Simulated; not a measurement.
Program: an electronic-structure code.

Input file:

```yaml
crystal:
  lattice:
    - [5.048742, 0.0, 0.0]
    - [0.0, 5.048742, 0.0]
    - [0.0, 0.0, 17.835561]
  atoms:
    - { symbol: H, position: [0.4277868, 0.0, 0.0560678] }
    - { symbol: H, position: [0.0722132, 0.0, 0.0560678] }
    - { symbol: H, position: [0.9277868, 0.0, 0.0560678] }
    - { symbol: H, position: [0.5722132, 0.0, 0.0560678] }
    - { symbol: H, position: [0.4277868, 0.5, 0.0560678] }
    - { symbol: H, position: [0.0722132, 0.5, 0.0560678] }
    - { symbol: H, position: [0.9277868, 0.5, 0.0560678] }
    - { symbol: H, position: [0.5722132, 0.5, 0.0560678] }
    - { symbol: C, position: [0.25, 0.0, 0.091654] }
    - { symbol: C, position: [0.75, 0.0, 0.091654] }
    - { symbol: C, position: [0.25, 0.5, 0.091654] }
    - { symbol: C, position: [0.75, 0.5, 0.091654] }
    - { symbol: C, position: [0.25, 0.25, 0.1416945] }
    - { symbol: C, position: [0.75, 0.25, 0.1416945] }
    - { symbol: C, position: [0.25, 0.75, 0.1416945] }
    - { symbol: C, position: [0.75, 0.75, 0.1416945] }
    - { symbol: C, position: [-0.00073833, 0.25144953, 0.1879908] }
    - { symbol: C, position: [0.50073281, 0.25148359, 0.18798801] }
    - { symbol: C, position: [-0.00018226, 0.74965024, 0.19570682] }
    - { symbol: C, position: [0.50021703, 0.74968337, 0.19571059] }
    - { symbol: C, position: [0.00071884, 0.01451587, 0.24325376] }
    - { symbol: C, position: [0.49928524, 0.01450914, 0.24325243] }
    - { symbol: C, position: [-0.00025711, 0.48425572, 0.24260913] }
    - { symbol: C, position: [0.50025238, 0.48427319, 0.24260558] }
    - { symbol: C, position: [0.24999545, 0.0954942, 0.28374362], spin: -0.34 }
    - { symbol: C, position: [0.75000866, 0.09253797, 0.28835791] }
    - { symbol: C, position: [0.24999914, 0.41123095, 0.28831902] }
    - { symbol: C, position: [0.74998718, 0.41384003, 0.28776681] }
    - { symbol: H, position: [0.25005706, 0.49229888, 0.34542709] }
    - { symbol: H, position: [0.750008, 0.4935312, 0.34466277] }
    - { symbol: Cl, position: [0.75001013, 0.97535921, 0.38429781] }
magnetization:
  spin_polarized: true
basis:
  ecutwfc: 90.0
kpoints:
  mp_grid: { grid: [2, 2, 1] }
hamiltonian:
  xc: pbe
  pseudopotentials: { kind: paw, paw: { folder: soft_1 } }
scf:
  occupations: { method: gaussian, width: 0.05 }
  lower_state_search: "off"
  max_iter: 76
neb:
  images: 5
  f_tol: 0.05
  initial_path: linear
  max_iterations: 8
  spring: 10.0
  constraints: [{ sites: [0, 1, 2, 3, 4, 5, 6, 7, 8, 9, 10, 11, 12, 13, 14, 15] }]
  final_atoms:
    - { symbol: H, position: [0.42778688, 0.0, 0.05606776] }
    - { symbol: H, position: [0.07221316, 0.0, 0.05606776] }
    - { symbol: H, position: [0.92778692, 0.0, 0.05606776] }
    - { symbol: H, position: [0.5722132, 0.0, 0.05606776] }
    - { symbol: H, position: [0.42778688, 0.50000004, 0.05606776] }
    - { symbol: H, position: [0.07221316, 0.50000004, 0.05606776] }
    - { symbol: H, position: [0.92778692, 0.50000004, 0.05606776] }
    - { symbol: H, position: [0.5722132, 0.50000004, 0.05606776] }
    - { symbol: C, position: [0.25000002, 0.0, 0.09165397] }
    - { symbol: C, position: [0.75000006, 0.0, 0.09165397] }
    - { symbol: C, position: [0.25000002, 0.50000004, 0.09165397] }
    - { symbol: C, position: [0.75000006, 0.50000004, 0.09165397] }
    - { symbol: C, position: [0.25000002, 0.25000002, 0.14169445] }
    - { symbol: C, position: [0.75000006, 0.25000002, 0.14169445] }
    - { symbol: C, position: [0.25000002, 0.75000006, 0.14169445] }
    - { symbol: C, position: [0.75000006, 0.75000006, 0.14169445] }
    - { symbol: C, position: [0.00073262, 0.25148323, 0.18798807] }
    - { symbol: C, position: [0.49926173, 0.25144941, 0.18799075] }
    - { symbol: C, position: [0.00021707, 0.74968252, 0.19571059] }
    - { symbol: C, position: [0.4998181, 0.74964941, 0.19570675] }
    - { symbol: C, position: [-0.00071505, 0.01450836, 0.24325221] }
    - { symbol: C, position: [0.50071867, 0.01451521, 0.24325376] }
    - { symbol: C, position: [0.0002521, 0.48427261, 0.24260591] }
    - { symbol: C, position: [0.4997425, 0.48425502, 0.24260936] }
    - { symbol: C, position: [0.25000818, 0.0925383, 0.28835751] }
    - { symbol: C, position: [0.74999544, 0.0954937, 0.28374344] }
    - { symbol: C, position: [0.24998698, 0.41383934, 0.28776723] }
    - { symbol: C, position: [0.74999887, 0.41122936, 0.28831917] }
    - { symbol: H, position: [0.25000841, 0.49352874, 0.3446634] }
    - { symbol: H, position: [0.75005547, 0.49229849, 0.34542721] }
    - { symbol: Cl, position: [1.25000965, 0.97535582, 0.38429714] }
  order_check: true
```

Command:

```bash
$ dft run input.yaml --threads 2 --pin off --max-ram 5120MiB --backend cpu --events-out ev --progress --plain --runs-dir out
```

Task: What does the program answer?

Result: No converged result was reached.

```
[...]
Error: did not converge after 76 iterations: dr2 = 3.72e-5 (threshold 1.00e-7), under the density mixer `msr1`, which `scf.mixing.algorithm: auto` chose by the deck's other keys (type `scf.mixing.algorithm: msr1` to keep it); raise `scf.max_iter`, which need not help a stalled SCF, or adjust the mixing (`scf.mixing`) or, under a smearing, its width (`scf.occupations.width`, in either direction: another width is another result); at 2 of the mixer's solves, the last at iteration 76, it left a …
```

Cost: the PBE path search behind this (31 atoms in its input) lasted 25 s of wall time on 2 threads of Arm Neoverse V2, with a peak memory of 0.4 GiB. The host was shared, and the program was a development build.
